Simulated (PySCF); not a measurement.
Isomers of C5H11NO, mass 101.084 u with the commonest isotopes. Method: PBE0/pcSseg-1 in PySCF (dipole) on a GFN2-xTB geometry, gas phase. One conformer each, none proved a minimum here; rigid rotors.

Problem. Order these by rotational constant C, smallest first.
A. `[CH3:1][C:2]([CH3:3])([CH3:4])[C:5]([NH2:6])=[O:7]` with C2–C5–N6–H 180° and 0°
B. `[CH3:1][C:2](=[O:3])[NH:4][CH:5]([CH3:6])[CH3:7]` with C1–C2–N4–C5 179°, C2–N4–C5–C6 124°
C. `[CH3:1][N:2]1[CH2:3][CH2:4][O:5][CH2:6][CH2:7]1` with C1–N2–C3–C4 177°, N2–C3–C4–O5 59°, C3–C4–O5–C6 -58°, C4–O5–C6–C7 58°
D. `[CH3:1][CH2:2][CH2:3][CH2:4][C:5]([NH2:6])=[O:7]` with C1–C2–C3–C4 180°, C2–C3–C4–C5 180°, C3–C4–C5–N6 180°, C4–C5–N6–H 0° and 180°
E. `[CH3:1][C:2]([CH3:3])([CH3:4])[NH:5][CH:6]=[O:7]` with C2–N5–C6–O7 0° (N-tert-butylformamide)
F. `[CH3:1][CH2:2][C:3](=[O:4])[N:5]([CH3:6])[CH3:7]` with C1–C2–C3–O4 -2°, C2–C3–N5–C6 0° (N,N-dimethylpropionamide)

Solution. D (962.9 MHz), F (1383 MHz), B (1456 MHz), C (1731 MHz), E (1872 MHz), A (1985 MHz).

Problem. Order these by rotational constant B, smallest first.
A. `[CH3:1][CH2:2][C:3](=[O:4])[N:5]([CH3:6])[CH3:7]` with C1–C2–C3–O4 -2°, C2–C3–N5–C6 0°
B. `[CH3:1][CH2:2][CH2:3][CH2:4][C:5]([NH2:6])=[O:7]` with C1–C2–C3–C4 180°, C2–C3–C4–C5 180°, C3–C4–C5–N6 180°, C4–C5–N6–H 0° and 180°
C. `[CH3:1][N:2]1[CH2:3][CH2:4][O:5][CH2:6][CH2:7]1` with C1–N2–C3–C4 177°, N2–C3–C4–O5 59°, C3–C4–O5–C6 -58°, C4–O5–C6–C7 58°
D. `[CH3:1][C:2](=[O:3])[NH:4][CH:5]([CH3:6])[CH3:7]` with C1–C2–N4–C5 179°, C2–N4–C5–C6 124°
E. `[CH3:1][C:2]([CH3:3])([CH3:4])[NH:5][CH:6]=[O:7]` with C2–N5–C6–O7 0°
F. `[CH3:1][CH2:2][N:3]([CH:4]=[O:5])[CH2:6][CH3:7]` with C1–C2–N3–C4 95°, C2–N3–C4–O5 1°, C2–N3–C6–C7 -85°

Solution. B (1070 MHz), D (1485 MHz), A (1872 MHz), E (1954 MHz), F (2170 MHz), C (2348 MHz).

Problem. Order these by dipole moment, largest first.
A. `[CH3:1][CH2:2][N:3]([CH:4]=[O:5])[CH2:6][CH3:7]` with C1–C2–N3–C4 95°, C2–N3–C4–O5 1°, C2–N3–C6–C7 -85°
B. `[CH3:1][CH2:2][C:3](=[O:4])[N:5]([CH3:6])[CH3:7]` with C1–C2–C3–O4 -2°, C2–C3–N5–C6 0° (N,N-dimethylpropionamide)
C. `[CH3:1][C:2](=[O:3])[NH:4][CH:5]([CH3:6])[CH3:7]` with C1–C2–N4–C5 179°, C2–N4–C5–C6 124°
D. `[CH3:1][N:2]1[CH2:3][CH2:4][O:5][CH2:6][CH2:7]1` with C1–N2–C3–C4 177°, N2–C3–C4–O5 59°, C3–C4–O5–C6 -58°, C4–O5–C6–C7 58°

Solution. A (4.11 D), B (3.87 D), C (3.73 D), D (1.40 D).

```json
{"SMILES": "CCC(=O)N(C)C", "point group": "near Cs", "Ia (u·Å²)": "107.93", "Ib (u·Å²)": "270.01", "Ic (u·Å²)": "365.30", "κ": "-0.70", "μa (D)": "1.90", "μb (D)": "3.38", "μc (D)": "0.00"}
{"SMILES": "CN1CCOCC1", "point group": "Cs", "Ia (u·Å²)": "103.25", "Ib (u·Å²)": "215.20", "Ic (u·Å²)": "292.03", "κ": "-0.61", "μa (D)": "1.39", "μb (D)": "0.00", "μc (D)": "0.11"}
{"SMILES": "CC(=O)NC(C)C", "point group": "near Cs", "Ia (u·Å²)": "108.48", "Ib (u·Å²)": "340.32", "Ic (u·Å²)": "347.16", "κ": "-0.98", "μa (D)": "1.50", "μb (D)": "1.93", "μc (D)": "2.82"}
{"SMILES": "CCN(C=O)CC", "point group": "C1", "Ia (u·Å²)": "164.48", "Ib (u·Å²)": "232.88", "Ic (u·Å²)": "346.79", "κ": "-0.12", "μa (D)": "3.34", "μb (D)": "2.30", "μc (D)": "0.71"}
{"SMILES": "CC(C)(C)C(N)=O", "point group": "Cs", "Ia (u·Å²)": "152.85", "Ib (u·Å²)": "212.92", "Ic (u·Å²)": "254.60", "κ": "-0.41", "μa (D)": "1.07", "μb (D)": "3.48", "μc (D)": "0.01"}
{"SMILES": "CCCCC(N)=O", "point group": "Cs", "Ia (u·Å²)": "64.83", "Ib (u·Å²)": "472.51", "Ic (u·Å²)": "524.83", "κ": "-0.97", "μa (D)": "0.56", "μb (D)": "3.65", "μc (D)": "0.00"}
{"SMILES": "CC(C)(C)NC=O", "point group": "Cs", "Ia (u·Å²)": "121.90", "Ib (u·Å²)": "258.57", "Ic (u·Å²)": "270.01", "κ": "-0.93", "μa (D)": "2.84", "μb (D)": "2.53", "μc (D)": "0.00"}
{"SMILES": "CCCNC(C)=O", "point group": "C1", "Ia (u·Å²)": "108.32", "Ib (u·Å²)": "342.54", "Ic (u·Å²)": "347.93", "κ": "-0.99", "μa (D)": "1.16", "μb (D)": "2.35", "μc (D)": "2.70"}
```

Time and hardware: 8 timed runs behind this (PBE0/pcSseg-1 NMR shielding; inputs of 18 atoms) took 18 to 37 s of wall time each (median 25 s), on one thread (processor not recorded).
